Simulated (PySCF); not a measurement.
**Ionisation energy of Hs(71+) by level of theory**

Hs(71+) [Kr] 4d1 [4d3/2^1, M_J = 3/2] → Hs(72+) [Kr], as a difference of total energies. Computed with PySCF 2.14 in an uncontracted even-tempered set (15 s from 15 bohr⁻², ratio 2.8; 14 p from 19 bohr⁻², ratio 2.8; 9 d from 19 bohr⁻², ratio 2.8; 3 f from 68 bohr⁻², ratio 3), with the two-component X2C-1e Hamiltonian. Correlated levels: [Ar] 3d10 frozen; the 86 highest virtual spinors dropped. "Screened" scales the spin-orbit matrix elements by Boettger's factors to mimic the two-electron term; Breit and QED terms are absent.

```tsv
method	ionisation energy (eV)
GHF (spin-free)	5227.0
GMP2 (spin-free)	5226.7
GHF (screened spin-orbit)	5307.5
GMP2 (screened spin-orbit)	5307.4
```

Breit and QED terms and the two-electron picture change are absent.

The spin-free rows lack the spin-orbit shift.

For comparison: 5310 ± 60 eV (theoretical estimate listed by NIST; NIST Atomic Spectra Database, ionization energies).
